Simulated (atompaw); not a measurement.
**How hard is this plutonium (Pu) PAW (atompaw) potential?**

- Element: Pu (Z = 94)
- Generator: atompaw 4.2.0.5
- Type: PAW
- Functional: PBEsol
- Relativity: scalar-relativistic
- Frozen core: [Xe] 4f14 5d10
- Valence charge: 16
- Reference configuration: 5f6 6s2 6p6 6d0 7s2 7p0
- Partial waves: 6s (bound); 7s (bound); 6p (bound); 7p (bound, empty); 6d (bound, empty); 6d channel at 3.6 Ry; 5f (bound); 5f channel at 2.3 Ry
- Local potential: bessel scheme, radius 3.00 bohr
- Core correction: smooth core density matched at 1.75 bohr
- Augmentation charge: sinc compensation charge, radius 2.55 bohr; PAW radius 3.00 bohr; waves and projectors: bloechl

The pseudo-atom Hamiltonian at the reference potential is diagonalised in spherical Bessel functions j_l(qr) that vanish at 20 bohr, with q² up to the cutoff. All-electron valence levels (Ry): 6s -3.6074, 7s -0.2855, 6p -1.6474, 7p -0.0687, 6d -0.0985, 5f -0.1468.

Problem. How do the lowest levels (Ry) of each channel move with the cutoff, and are there ghosts?

Solution.

| cutoff (Ry) | s #1 | s #2 | s #3 | p #1 | p #2 | p #3 | d #1 | f #1 | f #2 | Σ f·Δε (mRy) |
| --- | --- | --- | --- | --- | --- | --- | --- | --- | --- | --- |
| 8 | -3.5343 | -0.2815 | 0.0050 | -1.5615 | -0.0620 | 0.0573 | -0.0883 | 0.0917 | 0.1224 | 2100.2 |
| 10 | -3.5811 | -0.2843 | 0.0046 | -1.6103 | -0.0657 | 0.0558 | -0.0945 | 0.0079 | 0.0982 | 1205.5 |
| 12 | -3.5989 | -0.2852 | 0.0045 | -1.6336 | -0.0675 | 0.0551 | -0.0971 | -0.0604 | 0.0974 | 619.2 |
| 15 | -3.6049 | -0.2854 | 0.0045 | -1.6449 | -0.0684 | 0.0548 | -0.0981 | -0.1114 | 0.0972 | 232.8 |
| 18 | -3.6070 | -0.2854 | 0.0045 | -1.6467 | -0.0685 | 0.0547 | -0.0984 | -0.1276 | 0.0971 | 120.1 |
| 21 | -3.6073 | -0.2854 | 0.0045 | -1.6472 | -0.0685 | 0.0547 | -0.0985 | -0.1369 | 0.0971 | 60.6 |
| 25 | -3.6073 | -0.2855 | 0.0045 | -1.6474 | -0.0686 | 0.0547 | -0.0985 | -0.1437 | 0.0970 | 18.8 |
| 30 | -3.6074 | -0.2855 | 0.0045 | -1.6474 | -0.0686 | 0.0547 | -0.0985 | -0.1461 | 0.0970 | 4.7 |
| 35 | -3.6074 | -0.2855 | 0.0045 | -1.6474 | -0.0686 | 0.0547 | -0.0985 | -0.1467 | 0.0970 | 1.0 |
| 40 | -3.6074 | -0.2855 | 0.0045 | -1.6474 | -0.0686 | 0.0547 | -0.0985 | -0.1468 | 0.0970 | 0.3 |
| 45 | -3.6074 | -0.2855 | 0.0045 | -1.6474 | -0.0686 | 0.0547 | -0.0985 | -0.1468 | 0.0970 | 0.1 |
| 400 | -3.6074 | -0.2855 | 0.0045 | -1.6474 | -0.0686 | 0.0547 | -0.0985 | -0.1468 | 0.0970 | 0.0 |

Result: no extra level below or beside the all-electron valence levels (s, p, d, f tested); 10 mRy is reached at 30 Ry and 1 mRy at 35 Ry.

Run time: the atompaw run behind this took 24 s on one thread (processor not recorded).
